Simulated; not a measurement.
All-electron atom: Bi IV in [Xe] 4f14 5d9 6s2 6d1 (not the ground configuration).

All-electron calculation, scalar-relativistic Kohn-Sham, BLYP, spin-polarised, spherical densities, finite nucleus; open shells are filled with parallel spins first (spin-orbit coupling, left out, can overturn this in heavy ions); Fermi nuclear charge, rms radius 5.5211 fm. Program: a radial shooting solver on a logarithmic mesh with Libxc functionals.

Energy parts (eV):
| part | energy |
|---|---|
| total | -585646.73 |
| kinetic | 663799.03 |
| electron-nucleus | -1460508.82 |
| Hartree | 221790.86 |
| exchange-correlation | -10727.81 |

Orbitals (lengths in bohr, moments of r in powers of bohr; r(90%) holds 90 % of the orbital's charge):
orbital  occ.  eigenvalue (eV)      <r>  r(90%)      <r^2>
1s up       1        -90663.53  0.01580  0.0290  0.0003463
1s down     1        -90663.53  0.01580  0.0290  0.0003463
2s up       1        -16322.64  0.06649   0.103   0.005245
2s down     1        -16322.51  0.06649   0.103   0.005245
2p up       3        -13974.83  0.06054  0.0988   0.004485
2p down     3        -13974.72  0.06054  0.0988   0.004485
3s up       1        -3968.574   0.1716   0.252    0.03370
3s down     1        -3968.520   0.1716   0.252    0.03370
3p up       3        -3297.450   0.1737   0.260    0.03501
3p down     3        -3297.390   0.1737   0.260    0.03501
3d up       5        -2621.688   0.1575   0.244    0.02901
3d down     5        -2621.590   0.1575   0.244    0.02901
4s up       1        -939.5147   0.3771   0.540     0.1604
4s down     1        -939.3860   0.3771   0.540     0.1604
4p up       3        -719.4920   0.4026   0.583     0.1841
4p down     3        -719.3715   0.4026   0.583     0.1841
4d up       5        -467.5544   0.4225   0.628     0.2059
4d down     5        -467.4149   0.4224   0.628     0.2058
4f up       7        -190.1129   0.4408   0.697     0.2319
4f down     7        -189.9413   0.4406   0.697     0.2315
5s up       1        -194.8620   0.8287    1.18     0.7685
5s down     1        -194.1598   0.8280    1.18     0.7675
5p up       3        -132.6553   0.9418    1.35     0.9981
5p down     3        -131.8483   0.9414    1.35     0.9975
5d up       5         -62.6119    1.192    1.77      1.627
5d down     4         -61.7875    1.193    1.77      1.631
6s up       1         -44.9022    1.952    2.78      4.251
6s down     1         -44.3159    1.950    2.78      4.244
6d up       1         -17.8812    3.372    4.84      12.72
6d down     0         -17.2029    3.386    4.88      12.85

The highest occupied level is 6d up at -17.881 eV. Spin moment in Bohr magnetons: 2. The electron density at the nucleus is 3.215e+06 e/bohr^3 (large components only). The spin density at the nucleus is -7.523 e/bohr^3 (1s -0.168, 2s -1.506, 3s 0.051, 4s 1.609, 5s -7.910, 6s 0.400). The density falls to 0.001 e/bohr^3 at r = 4.28 bohr. Summed over all electrons, <r^2> = 50.73 bohr^2, which gives a Langevin (diamagnetic) susceptibility term of -40.2 x 10^-6 cm^3/mol.

The calculation behind this needed 0.29 s (wall time) on one thread of Arm Neoverse V2. The host was shared with other jobs, which can slow a run.
